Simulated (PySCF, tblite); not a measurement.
Isomers of C8H13FO, one GFN2-xTB conformer each. Single-point energies are computed at PBE0/pcSseg-1 (PySCF, gas phase, no added dispersion term), electronic only.

Question: Rank them by PBE0/pcSseg-1 energy, lowest first (kJ/mol).
A. `[CH3:1][C@@H:2]1[CH2:3][CH2:4][C@@:5]([CH3:6])([C:7](=[O:8])[F:9])[CH2:10]1` with C4–C5–C7–O8 2°, C1–C2–C3–C4 -164°, C2–C3–C4–C5 31°, C3–C4–C5–C6 113°, C4–C5–C10–C2 -17°
B. `[CH3:1][CH2:2]/[C:3]([CH3:4])=[C:5](\[CH2:6][CH3:7])[C:8](=[O:9])[F:10]` with C1–C2–C3–C4 -80°, C3–C5–C6–C7 93°, C3–C5–C8–O9 3°
C. `[CH2:1]=[CH:2][C@:3]([CH3:4])([C:5](=[O:6])[F:7])[CH:8]([CH3:9])[CH3:10]` with C1–C2–C3–C4 3°, C2–C3–C5–O6 112°, C2–C3–C8–C9 -65°
D. `[CH3:1][CH2:2][C@@H:3]1[CH2:4][CH2:5][C:6](=[O:7])[CH2:8][C@H:9]1[F:10]` with C1–C2–C3–C4 -68°, C2–C3–C4–C5 180°, C3–C4–C5–C6 57°, C4–C5–C6–O7 126°, C5–C6–C8–C9 52°
E. `[CH3:1][C@@H:2]1[CH2:3][CH2:4][CH2:5][C@@:6]1([CH3:7])[C:8](=[O:9])[F:10]` with C5–C6–C8–O9 -1°, C1–C2–C3–C4 -163°, C2–C3–C4–C5 43°, C3–C4–C5–C6 -33°, C4–C5–C6–C7 135°

Answer: A (0.0), E (5.5), D (41.2), B (63.4), C (94.2).

As drawn, the highest has a C=C bond outside aromatic rings, which the lowest lacks. Neighbours about 10 kJ/mol apart or less (C[C@@H]1CC[C@@](C)(C(=O)F)C1 and C[C@@H]1CCC[C@@]1(C)C(=O)F) can change places with a better method, another conformer or zero-point energy. GFN2-xTB itself gives, in the same order: 0.0, 5.7, 33.7, 92.1, 131.5. Both levels put the same isomer lowest; measured from each level's own lowest isomer, the values differ by up to 37.3 kJ/mol (C=C[C@](C)(C(=O)F)C(C)C: 131.5 against 94.2).

Which frontier levels, dipoles and rotational constants go with these structures?

```json
{"SMILES": "C[C@@H]1CC[C@@](C)(C(=O)F)C1", "HOMO (eV, PBE0/pcSseg-1)": "-8.65", "LUMO (eV)": "-0.26", "dipole (D)": "3.15", "A, B, C (MHz)": "2107, 912.6, 886.9"}
{"SMILES": "C[C@@H]1CCC[C@@]1(C)C(=O)F", "HOMO (eV, PBE0/pcSseg-1)": "-8.55", "LUMO (eV)": "-0.20", "dipole (D)": "3.20", "A, B, C (MHz)": "1725, 1257, 983.0"}
{"SMILES": "CC[C@@H]1CCC(=O)C[C@H]1F", "HOMO (eV, PBE0/pcSseg-1)": "-7.31", "LUMO (eV)": "-0.67", "dipole (D)": "2.85", "A, B, C (MHz)": "2078, 928.4, 685.8"}
{"SMILES": "CC/C(C)=C(\\CC)C(=O)F", "HOMO (eV, PBE0/pcSseg-1)": "-7.47", "LUMO (eV)": "-1.51", "dipole (D)": "4.15", "A, B, C (MHz)": "1685, 1014, 716.5"}
{"SMILES": "C=C[C@](C)(C(=O)F)C(C)C", "HOMO (eV, PBE0/pcSseg-1)": "-7.91", "LUMO (eV)": "-0.72", "dipole (D)": "3.18", "A, B, C (MHz)": "1438, 1301, 963.2"}
```

What happens when harmonic zero-point energies from GFN2-xTB frequencies are added?

| SMILES | ZPE (kJ/mol) | electronic (kJ/mol) | with ZPE (kJ/mol) |
| --- | --- | --- | --- |
| C[C@@H]1CC[C@@](C)(C(=O)F)C1 | 514.2 | 0.0 | 0.0 |
| C[C@@H]1CCC[C@@]1(C)C(=O)F | 515.1 | 5.5 | 6.4 |
| CC[C@@H]1CCC(=O)C[C@H]1F | 514.6 | 41.2 | 41.7 |
| CC/C(C)=C(\CC)C(=O)F | 506.4 | 63.4 | 55.6 |
| C=C[C@](C)(C(=O)F)C(C)C | 503.9 | 94.2 | 83.9 |

The zero-point energies span 11.2 kJ/mol. The order is unchanged.

Wall times with 23 atoms in the input, where recorded: PBE0/pcSseg-1 NMR shielding in PySCF (5 runs), 76 s to 5.8 min each. They ran on one thread of Intel Xeon Platinum 8259CL or Intel Xeon at 2.5 GHz (where recorded). Some hosts were shared with other jobs, which can slow a run.
